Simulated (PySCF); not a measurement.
**A survey of $^{33}$S NMR shifts**

[PySCF 2.14: PBE0/pcSseg-1 with gauge-including orbitals; GFN2-xTB geometry; single conformer; equivalent nuclei averaged; relativity neglected; gas phase]

Shieldings were converted by a linear fit to measured shifts: $^{33}$S (scatter 33.3 ppm rms vs sulfate, solution or neat liquid). A few per cent of atoms miss by over 2 rms, more outside the fitted compound classes.

Match the shifts -6, -205, -257, -545, -619 ppm to `C/C=C\C[SiH2]S[SiH2][SiH3]`, `C=C[C@@](C)(C#N)C[S@@](C)=O`, `C=C(C)SCF`, `N#CCC1(N[SiH2]S)CC1`, `C[C@@H]1CS[C@@H]1F`.

Results:

-6: C=C[C@@](C)(C#N)C[S@@](C)=O (sulfoxide sulfur); -205: C=C(C)SCF (sulfide sulfur); -257: C[C@@H]1CS[C@@H]1F (sulfide sulfur); -545: N#CCC1(N[SiH2]S)CC1 (sulfur bonded to Si, H); -619: C/C=C\C[SiH2]S[SiH2][SiH3] (sulfur bonded to 2 Si).

Timing: 5 timed runs behind this (PBE0/pcSseg-1 NMR shielding) took 31 s to 2.3 min of wall time each (median 86 s), on one thread of various AMD EPYC, Arm Neoverse and Intel Xeon processors. Shared hosts.
